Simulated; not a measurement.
Reading a saddle point

A first-order saddle point of C2H5BF2, closed shell, PBE0-D4/def2-TZVP, with one imaginary mode of 705i cm⁻¹:

```
10
angstrom
B -0.6558 0.2961 -0.6497
H -1.3826 -0.4878 0.0424
F -0.5507 -0.2164 -1.9131
F -1.1371 1.5681 -0.5076
C 0.9836 0.2507 0.0919
C 0.1257 -0.5821 0.7917
H 1.6483 -0.1650 -0.6521
H 1.1844 1.2470 0.4596
H 0.1211 -1.6524 0.6196
H -0.3369 -0.2583 1.7170
```

Program: an electronic-structure code. Basis: def2-TZVPP and def2-QZVPP. Cores are frozen in the correlated methods. Extrapolation: Hartree–Fock as exp(−7.88 √X), correlation as X^−2.97.

Task: Which contacts change along the imaginary mode, and what lies on either side? (A judgement: the text doesn't fix the answer.)

Result: By the calculation: The step is BHF₂ ([F][BH][F]) + C₂H₄ (C=C) → C₂H₅BF₂ ([CH3][CH2][B]([F])[F]), with the molecules in contact on both sides. Shortening one way: B1–C5, H2–C6; lengthening the same way: B1–H2.
```csv
pair,one side (Å),saddle (Å),other side (Å)
B1–C5,3.13,1.80,1.56
H2–C6,3.08,1.69,1.09
B1–H2,1.19,1.27,2.89
```

Task: Which side is lower, and how far does the saddle lie above each? (To be estimated.)

Result: By the calculation: The side with B1–C5, H2–C6 short is lower by 1.457 eV; the saddle lies 2.696 eV above it and 1.238 eV above the other (CCSD(T) at an estimated basis limit (MP2 extrapolated from triple and quadruple zeta, plus CCSD(T) − MP2 in triple zeta); electronic energies).

No T1 diagnostic of these runs exceeds 0.013.

Labels in which every atom is bracketed show which atoms are joined, not bond orders.

For scale, one of the runs: CCSD(T)/def2-TZVPP, 225 basis functions (an equivalent command: `dft run in.yaml --threads 4`). The run took 96 s on 4 CPU threads (shared host), with 4 GiB of host memory at its peak.
